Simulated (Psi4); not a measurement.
I$_{2}$Pb, singlet, geometry from GFN2-xTB (such geometries of metal compounds can be far from the true shape) (core potentials on I, Pb).

Input for Psi4:
```
memory 2 GB

molecule {
0 1
  Pb   -0.00852880   -0.00721361    0.96279553
  I     1.06067820   -1.86389256   -0.74947342
  I    -1.04748270    1.87505324   -0.74013476
}

set basis def2-svp

energy('pbe0')
print_variables()
```

Problem. What does this run give for the dipole moment, nuclear repulsion energy, number of basis functions, total energy?

Solution. 
| Property | Value |
|---|---|
| dipole moment | 3.37 D |
| nuclear repulsion energy | 289.2880 Eh |
| number of basis functions | 78 |
| total energy | -788.4169 Eh |
